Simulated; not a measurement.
Reaction (redistribution): `C[Se][InH2]` + `OC(F)[SiH3]` → `C[Se]C(O)F` + `[SiH3][InH2]`

Isolated molecules relaxed with PBE0-D4/def2-TZVP; ΔE leaves out vibrations. CCSD(T)/CBS adds triple-zeta CCSD(T) − MP2 to the extrapolated MP2 energy (def2 sets, frozen cores). DFT in def2-TZVPP. B3LYP here is the variant with VWN-RPA as its local correlation; programs differ in this. def2 core potentials past Kr. For In, Se outer-core shells are correlated without core-valence functions, which leaves a few kJ/mol of doubt a bond. Scalar relativity is left out up to krypton. One conformer a species, not always the lowest.

Q: Is it downhill or uphill in electronic energy at CCSD(T)/CBS, and by how much? (An estimate is asked.)

A: the program gave: Uphill: ΔE = +105.0 kJ/mol.

Q: What do these levels give: PBE0-D4, ωB97X-V, ωB97M-V, B2PLYP, PBE0, B3LYP, MP2/def2-TZVPP, SCS-MP2/def2-TZVPP, CCSD/def2-TZVPP, CCSD(T)/def2-TZVPP, MP2/def2-QZVPP, SCS-MP2/def2-QZVPP? (Best estimate.)

A: the program gave: PBE0-D4 94.2, ωB97X-V 97.4, ωB97M-V 99.2, B2PLYP 103.9, PBE0 94.7, B3LYP 102.7, MP2/def2-TZVPP 102.2, SCS-MP2/def2-TZVPP 102.4, CCSD/def2-TZVPP 98.7, CCSD(T)/def2-TZVPP 97.6, MP2/def2-QZVPP 106.6, SCS-MP2/def2-QZVPP 106.6 kJ/mol.

Largest T1 diagnostic among the species: 0.014.

In def2-TZVPP, CCSD(T) changes the Hartree–Fock value by −16.4 kJ/mol (the triples alone add −1.1 kJ/mol) and MP2 changes it by −11.8 kJ/mol.

Wall-clock times of runs on species here (7 to 10 atoms): PBE0-D4/def2-TZVPP single point (4 runs), 1.1 to 14 s each; B97M-V/def2-TZVPP single point (3 runs), 4.1 to 33 s each; PBE0-D4/def2-TZVP relaxation (4 runs), 11 s to 6.5 min each; CCSD(T)/def2-TZVPP single point (4 runs), 17 s to 4.8 min each. They ran on 2 to 4 threads of various AMD EPYC and Arm Neoverse processors (where recorded). Some hosts were shared, and the program was a development build.
